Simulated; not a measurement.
All-electron atom: Bk2+ in [Xe] 4f14 5d10 5f9 6s1.5 6p6 6d0.5 (fractional occupations, a model configuration). Method: scalar-relativistic Kohn-Sham, Wu-Cohen GGA, spin-polarised, spherical densities, finite nucleus; open shells are filled with parallel spins first (spin-orbit coupling, left out, can overturn this in heavy ions); Fermi nuclear charge, rms radius 5.82 fm (estimated from 0.836 A^(1/3) + 0.57 fm); computed with a radial shooting solver on a logarithmic mesh with Libxc functionals.

Normalised radial functions P(r) = r R(r), r in bohr:

r           6p up  6d down
0.001782   0.0067   0.0000
0.002434   0.0109   0.0001
0.003326   0.0176   0.0002
0.004507   0.0277   0.0005
0.006158   0.0434   0.0011
0.008412   0.0662   0.0023
0.01149    0.0967   0.0051
0.01558    0.1315   0.0105
0.02128    0.1634   0.0213
0.02907    0.1717   0.0404
0.03971    0.1272   0.0703
0.05382    0.0141   0.1061
0.07353   -0.1456   0.1327
0.1005    -0.2373   0.1145
0.1372    -0.1202   0.0210
0.186      0.1692  -0.1157
0.2541     0.3296  -0.1855
0.3471     0.0513  -0.0665
0.4742    -0.4064   0.1764
0.6479    -0.3900   0.2859
0.878      0.2077   0.0996
1.2        0.8076  -0.2713
1.639      0.8885  -0.5771
2.239      0.5646  -0.6702
3.034      0.2247  -0.5547
4.145      0.0501  -0.3341
5.663      0.0055  -0.1313
7.736      0.0002  -0.0298

6p up: eigenvalue -40.282 eV, 4 radial nodes at r = 0.0554, 0.157, 0.359, 0.803 bohr, <r> = 1.65 bohr, 90 % of the charge inside 2.38 bohr. 6d down (empty): eigenvalue -13.087 eV, 3 radial nodes at r = 0.144, 0.380, 0.961 bohr, <r> = 2.68 bohr, 90 % of the charge inside 4.07 bohr.

The calculation behind this needed 0.36 s (wall time) on one thread (processor not recorded).
